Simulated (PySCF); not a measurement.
# Finite-field polarisability of As⁻ (arsenic, charge -1)

[Ar] 3d10 4s2 4p4, high-spin 3P determinant. Calculation: PySCF 2.14, in aug-cc-pwCVDZ-PP with ECP10MDF (6s5p4d1f, 48 functions); a scalar-relativistic core potential. Frozen: 3s2 3p6 3d10. Energy changes in a uniform field (μhartree):

```json
{"axis": "x", "F (au)": "0.002", "HF": "-103.492", "MP2": "-106.529", "CCSD": "-108.006", "CCSD(T)": "-109.084"}
{"axis": "x", "F (au)": "0.004", "HF": "-414.276", "MP2": "-426.437", "CCSD": "-432.370", "CCSD(T)": "-436.687"}
{"axis": "y", "F (au)": "0.0014", "HF": "-94.053", "MP2": "-98.490", "CCSD": "-104.046", "CCSD(T)": "-105.698"}
{"axis": "y", "F (au)": "0.0028", "HF": "-376.736", "MP2": "-393.728", "CCSD": "-416.339", "CCSD(T)": "-422.801"}
```

By symmetry the remaining axis equals x.

Task: Derive α along x at CCSD(T) from the two fields.

Result: With ΔE = −αF²/2 − γF⁴/24, α = −(16 ΔE(F) − ΔE(2F))/(6F²) = 54.53 bohr³.

Task: And the mean polarisability at each level?

Result: The components xx, yy, zz at CCSD(T) are 54.53, 107.9, 54.53, the third axis being equal by symmetry to one of the two computed. Means: HF 66.46, MP2 69.01, CCSD 71.38, CCSD(T) 72.30 bohr³.

The polarisability of an anion needs two sets of diffuse s and p functions; this basis lacks them, so these values show the method and not the converged property.

A double-zeta set is small for polarisabilities.
